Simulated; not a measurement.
The thorium ion Th4+, 86 electrons, occupied as [Hg] 6p5.5 5f0.5 (fractional occupations, a model configuration). Calculated with a radial shooting solver on a logarithmic mesh with Libxc functionals: non-relativistic Kohn-Sham, AM05, spin-polarised, spherical densities, point nucleus; open shells are filled with parallel spins first (spin-orbit coupling, left out, can overturn this in heavy ions); relativity is left out, which matters for an element this heavy.

Local quantities along the radius. ELF = 1/(1 + alpha^2) is the electron localisation function; alpha = (tau - tau_W)/tau_unif compares the Pauli kinetic energy density with that of the uniform gas (summed over spins).

r (bohr),ELF,alpha
0.00102,0.999,0.02563
0.001382,0.999,0.02798
0.001873,0.999,0.03152
0.002538,0.999,0.03706
0.003412,0.998,0.04586
0.004625,0.996,0.06164
0.006268,0.992,0.09190
0.008427,0.977,0.1540
0.01142,0.915,0.3040
0.01548,0.692,0.6678
0.02098,0.384,1.268
0.0282,0.369,1.309
0.03822,0.610,0.7998
0.0518,0.703,0.6500
0.06965,0.502,0.9965
0.09439,0.405,1.212
0.1279,0.650,0.7343
0.1734,0.547,0.9101
0.2331,0.336,1.406
0.3159,0.687,0.6743
0.4281,0.601,0.8141
0.5756,0.272,1.635
0.7801,0.689,0.6715
1.057,0.492,1.015
1.433,0.337,1.403
1.926,0.758,0.5647
2.611,0.673,0.6977
3.538,0.118,2.735
4.757,0.001,26.75

On this mesh the ELF has minima near r = 0.024, 0.081, 0.23, 0.58, 1.2 bohr, which separate the shells, and maxima near 0.052 (0.70), 0.15 (0.67), 0.37 (0.72), 0.78 (0.69), 2.2 (0.78).

The calculation behind this took 0.46 s of wall time on one thread (processor not recorded).
